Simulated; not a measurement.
Start from `C[SiH](S)[SeH]` and change one atom or group to get `C[SiH](N)[SeH]`.

PBE0-D4/def2-TZVP geometries, multiplicity 1. Each molecule was computed in one conformer, which needn't be the lowest.

Scalar relativity is left out up to krypton.

```json
{"property": "LUMO energy (PBE0/def2-TZVPP) / eV", "`C[SiH](S)[SeH]`": "0.03"}
{"property": "HOMO–LUMO gap (B3LYP/def2-TZVPP) / eV", "`C[SiH](S)[SeH]`": "6.63"}
{"property": "HOMO energy (B3LYP/def2-TZVPP) / eV", "`C[SiH](S)[SeH]`": "-6.87"}
{"property": "size of the dipole moment (PBE/def2-TZVPP) / D", "`C[SiH](S)[SeH]`": "2.14"}
{"property": "HOMO–LUMO gap (ωB97M-V/def2-TZVPP) / eV", "`C[SiH](S)[SeH]`": "11.13"}
{"property": "LUMO energy (PBE/def2-TZVPP) / eV", "`C[SiH](S)[SeH]`": "-0.86"}
```

Question: What does the change do to each property? (Estimate.)

Answer: the program gave:
```tsv
property	`C[SiH](N)[SeH]`	shift
LUMO energy (PBE0/def2-TZVPP) / eV	0.28	0.25
HOMO–LUMO gap (B3LYP/def2-TZVPP) / eV	6.53	-0.10
HOMO energy (B3LYP/def2-TZVPP) / eV	-6.52	0.35
size of the dipole moment (PBE/def2-TZVPP) / D	1.99	-0.15
HOMO–LUMO gap (ωB97M-V/def2-TZVPP) / eV	10.92	-0.21
LUMO energy (PBE/def2-TZVPP) / eV	-0.59	0.27
```

With PBE0 the HOMO rises by 0.35 eV and the LUMO rises by 0.25 eV, so the gap narrows by about 0.10 eV. PBE moves the HOMO by 0.36 eV and ωB97M-V by 0.35 eV. Dipoles are sizes alone; their direction can turn.

B3LYP here is the variant with VWN-RPA as its local correlation; programs differ in this.

Spin–orbit coupling is left out; it splits and shifts lone-pair levels of the heavy atoms by tenths of an eV.

Positive LUMOs are unbound, so they and the gaps depend on the basis.

Wall times of runs on species here (10 to 11 atoms): PBE0-D4/def2-TZVPP single point (2 runs), 3.1 to 4.2 s each; wB97M-V/def2-TZVPP single point (2 runs), 11 to 15 s each; PBE0-D4/def2-TZVP relaxation (2 runs), 32 to 40 s each. They ran on 4 threads of Arm Neoverse V1 or Arm Neoverse V2. The hosts were shared, so the times are rough. The program was a development build.
